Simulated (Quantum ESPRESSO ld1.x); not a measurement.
Ra II, 87 electrons, occupied as [Rn] 7s1. Method: scalar-relativistic Kohn-Sham, LDA (Slater exchange, Perdew-Zunger correlation), spin-polarised, spherical densities, point nucleus; open shells are filled with parallel spins first; computed with ld1.x of Quantum ESPRESSO 7.5.

Normalised radial functions P(r) = r R(r), r in bohr:

r,7s up,6d up,6d down
0.0006746,0.0152,0.0000,0.0000
0.0007917,0.0169,0.0000,0.0000
0.0009365,0.0189,0.0000,0.0000
0.001099,0.0210,0.0000,0.0000
0.0013,0.0234,0.0000,0.0000
0.001526,0.0258,0.0000,0.0000
0.001805,0.0284,0.0000,0.0000
0.002135,0.0311,0.0000,0.0000
0.002505,0.0337,0.0001,0.0001
0.002964,0.0363,0.0001,0.0001
0.003478,0.0386,0.0001,0.0001
0.004114,0.0405,0.0002,0.0002
0.004828,0.0418,0.0003,0.0003
0.005711,0.0422,0.0005,0.0005
0.006756,0.0413,0.0007,0.0008
0.007928,0.0390,0.0011,0.0011
0.009378,0.0345,0.0017,0.0018
0.01101,0.0280,0.0026,0.0027
0.01302,0.0185,0.0039,0.0040
0.01528,0.0070,0.0058,0.0060
0.01807,-0.0074,0.0086,0.0089
0.02138,-0.0235,0.0127,0.0131
0.02509,-0.0389,0.0181,0.0187
0.02968,-0.0530,0.0257,0.0266
0.03483,-0.0619,0.0352,0.0364
0.0412,-0.0633,0.0477,0.0493
0.04835,-0.0544,0.0616,0.0637
0.05719,-0.0329,0.0775,0.0801
0.06765,-0.0003,0.0925,0.0956
0.07939,0.0361,0.1029,0.1064
0.09392,0.0707,0.1054,0.1090
0.1102,0.0891,0.0953,0.0985
0.1304,0.0821,0.0678,0.0701
0.153,0.0460,0.0249,0.0257
0.181,-0.0158,-0.0332,-0.0343
0.2141,-0.0819,-0.0930,-0.0962
0.2512,-0.1218,-0.1363,-0.1409
0.2972,-0.1150,-0.1499,-0.1550
0.3488,-0.0554,-0.1219,-0.1260
0.4126,0.0442,-0.0493,-0.0509
0.4842,0.1362,0.0473,0.0491
0.5727,0.1832,0.1513,0.1565
0.6775,0.1482,0.2255,0.2332
0.7951,0.0416,0.2434,0.2515
0.9405,-0.1089,0.1945,0.2006
1.104,-0.2338,0.0887,0.0908
1.306,-0.2911,-0.0642,-0.0677
1.532,-0.2480,-0.2235,-0.2324
1.812,-0.1056,-0.3769,-0.3903
2.144,0.0996,-0.4936,-0.5086
2.516,0.3034,-0.5582,-0.5708
2.976,0.4747,-0.5733,-0.5791
3.493,0.5629,-0.5415,-0.5386
4.132,0.5638,-0.4689,-0.4586
4.848,0.4880,-0.3747,-0.3624
5.735,0.3597,-0.2661,-0.2572
6.785,0.2239,-0.1660,-0.1628
7.962,0.1200,-0.0921,-0.0928
9.418,0.0509,-0.0419,-0.0440
11.05,0.0182,-0.0165,-0.0181
13.07,0.0048,-0.0050,-0.0058
15.34,0.0010,-0.0013,-0.0016
18.15,0.0001,-0.0002,-0.0003

7s up: eigenvalue -8.183 eV, 6 radial nodes at r = 0.0166, 0.0678, 0.174, 0.384, 0.834, 1.98 bohr, <r> = 4.23 bohr, 90 % of the charge inside 6.05 bohr. 6d up (empty): eigenvalue -6.505 eV, 3 radial nodes at r = 0.165, 0.449, 1.22 bohr, <r> = 3.57 bohr, 90 % of the charge inside 5.43 bohr. 6d down (empty): eigenvalue -6.047 eV, 3 radial nodes at r = 0.165, 0.449, 1.22 bohr, <r> = 3.51 bohr, 90 % of the charge inside 5.38 bohr.

Run time: the run behind this took 1 s (wall time) on one thread (processor not recorded).
